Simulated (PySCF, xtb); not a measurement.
B(H)3(SH2) (BH5S), SMILES B.S (of its parts, which are bonded in the computed structure), neutral, multiplicity 1.

Harmonic wavenumbers (cm⁻¹) from GFN2-xTB (xtb 6.7.1) at its own minimum, in rising order: 191, 355, 470, 509, 828, 838, 1076, 1140, 1218, 1228, 2394, 2405, 2525, 2547, 2554.

Q: What does PySCF with PBE0-D3(BJ)/def2-TZVP give at its own minimum? (Estimate from the structure and the level; the computed values follow.)

A: 248, 433, 493, 563, 869, 943, 1103, 1149, 1156, 1215, 2472, 2551, 2581, 2685, 2697. Paired by order, the mean absolute difference is 69 cm⁻¹ and the zero-point energies are 29.0 and 30.2 kcal/mol.
